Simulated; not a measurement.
CoCl tetracyanoporphyrin (C24H8ClCoN8). Charge 0, multiplicity 5. Geometry PBE-D4/def2-SVP.

```xyz
42

N     0.5014   -1.6376   -5.8075
C     0.4107   -1.3254   -4.6789
C     0.3016   -0.9459   -3.3021
C     1.0731    0.1543   -2.8697
C     1.9709    0.8989   -3.7257
C     2.5356    1.8707   -2.9402
C     1.9728    1.7033   -1.6179
N     1.0856    0.6523   -1.5874
C     2.3079    2.5107   -0.5096
C     3.2515    3.5662   -0.7259
N     4.0266    4.4307   -0.9031
C     1.7876    2.3632    0.7942
C     2.1628    3.1987    1.9142
C     1.4547    2.7374    2.9940
C     0.6594    1.6277    2.5153
N     0.8734    1.4079    1.1742
C    -0.2081    0.8689    3.3304
C    -0.3109    1.2434    4.7090
N    -0.3940    1.5495    5.8399
C    -0.9827   -0.2287    2.8971
C    -1.8498   -0.9986    3.7623
C    -2.4114   -1.9728    2.9777
C    -1.8781   -1.7812    1.6465
N    -1.0066   -0.7174    1.6113
C    -2.2068   -2.5939    0.5402
C    -3.1386   -3.6592    0.7600
N    -3.9013   -4.5339    0.9407
C    -1.6928   -2.4412   -0.7656
C    -2.0384   -3.3011   -1.8766
C    -1.3334   -2.8372   -2.9573
C    -0.5688   -1.7021   -2.4880
N    -0.7944   -1.4730   -1.1503
H     2.1402    0.6940   -4.7887
H     3.2685    2.6359   -3.2191
H     2.8779    4.0276    1.8682
H     1.4631    3.1057    4.0259
H    -1.9999   -0.8094    4.8311
H    -3.1222   -2.7562    3.2633
H    -2.7313   -4.1482   -1.8239
H    -1.3225   -3.2213   -3.9834
Co   -0.3043    0.2503   -0.0919
Cl   -1.9293    1.5872   -0.5825
```

The 6-31G sets use Cartesian d functions. B3LYP takes the VWN-RPA correlation. Single mean-field runs in def2-TZVP are fitted with def2-universal-jkfit. At HF/6-31G the charge 0 quintet is spin-contaminated (final ⟨S²⟩ up to 9.02, 6.00 for a pure state). The order of the spin states hangs on the level: the singlet lies 0.26 eV below the quintet at r2SCAN-D4/def2-TZVP, but 4.04 eV above it at HF/6-31G.

(1) Estimate the α-spin orbital energies around the gap (eV) with HF/6-31G, r2SCAN-D4/def2-TZVP, B97M-V/def2-TZVP, B3LYP-D4/6-31G, PBE0-D4/def2-TZVP.

## Answers

(1) 
```
orbital  HF/6-31G  r2SCAN-D4/def2-TZVP  B97M-V/def2-TZVP  B3LYP-D4/6-31G  PBE0-D4/def2-TZVP
 HOMO−5    -11.61                -7.63             -7.58           -8.12              -8.60
 HOMO−4    -11.14                -7.63             -7.58           -8.10              -8.56
 HOMO−3    -11.08                -7.58             -7.55           -8.10              -8.56
 HOMO−2    -10.87                -6.90             -7.05           -7.78              -8.43
 HOMO−1     -9.12                -6.64             -6.56           -6.81              -7.25
   HOMO     -8.77                -6.61             -6.53           -6.81              -7.10
   LUMO     -0.46                -4.71             -4.61           -4.06              -4.25
 LUMO+1     -0.31                -4.71             -4.61           -4.06              -4.25
 LUMO+2      1.52                -3.47             -3.33           -2.64              -2.72
 LUMO+3      3.11                -1.22             -1.09           -0.25              -0.42
 LUMO+4      3.98                -1.14             -0.96           -0.24              -0.22
 LUMO+5      4.29                -1.04             -0.86           -0.15              -0.17
 β HOMO     -8.70                -6.68             -6.56           -6.86              -7.16
 β LUMO     -0.48                -5.65             -5.61           -4.76              -4.91
```

Time and hardware: 5 timed runs behind this (inputs of 42 atoms) took 9 to 33 s of wall time each (median 16 s), on one NVIDIA H100 GPU, with 4 threads of AMD EPYC 7R13. For example: B3LYP-D4/6-31G single point, 9 s; r2SCAN-D4/def2-TZVP single point, 16 s; B97M-V/def2-TZVP single point, 26 s; PBE0-D4/def2-TZVP single point, 33 s. Launch command: `dft run in.yaml --threads 4 --pin off --events-out ev --progress --plain --max-ram 66560MiB --backend cuda --devices 0, --max-vram 37GiB`. The times give a sense of scale, and aren't a controlled comparison. The hosts and some GPUs were shared, and the program was a development build.
